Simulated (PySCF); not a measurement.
C₃H₈AlN (SMILES CC#N.[CH3][AlH2]), singlet, at a GFN2-xTB geometry (such geometries of metal compounds can be far from the true shape).

Here is a job for PySCF.
```python
from pyscf import gto, scf, solvent

mol = gto.Mole()
mol.atom = '''
    Al   -1.30849883    0.44257858    0.15077751
    H    -1.70303629   -0.84037437    0.97035506
    H    -1.60637048    0.30254138   -1.38657005
    C    -1.29399056    2.23759633    1.02332833
    H    -1.84277985    2.23268135    1.97391471
    H    -1.78291193    2.99695505    0.39952696
    H    -0.29845423    2.63647348    1.25475460
    C     2.16783535   -2.04168900   -0.87473874
    C     1.28469176   -1.01504676   -0.43295540
    N     0.58915975   -0.17827435   -0.07122991
    H     3.18686140   -1.81993613   -0.55789176
    H     2.12976687   -2.10575352   -1.96217696
    H     1.85207189   -2.99335188   -0.44721574
'''
mol.basis = '6-31g'
mol.verbose = 3
mol.build()

mf = scf.RHF(mol)
mf = mf.PCM()
mf.with_solvent.method = 'IEF-PCM'
mf.with_solvent.eps = 2.3741
mf.kernel()
```

Problem. Estimate the HOMO energy that HF/6-31G, IEF-PCM(toluene) in PySCF returns for this input.

Solution. -10.22 eV

Problem. What is the computed total energy (HF/6-31G, IEF-PCM(toluene))?

Solution. -414.521500 Ha

Problem. Roughly what does it cost on one core?

Solution. about 30 core-seconds (a rough figure).
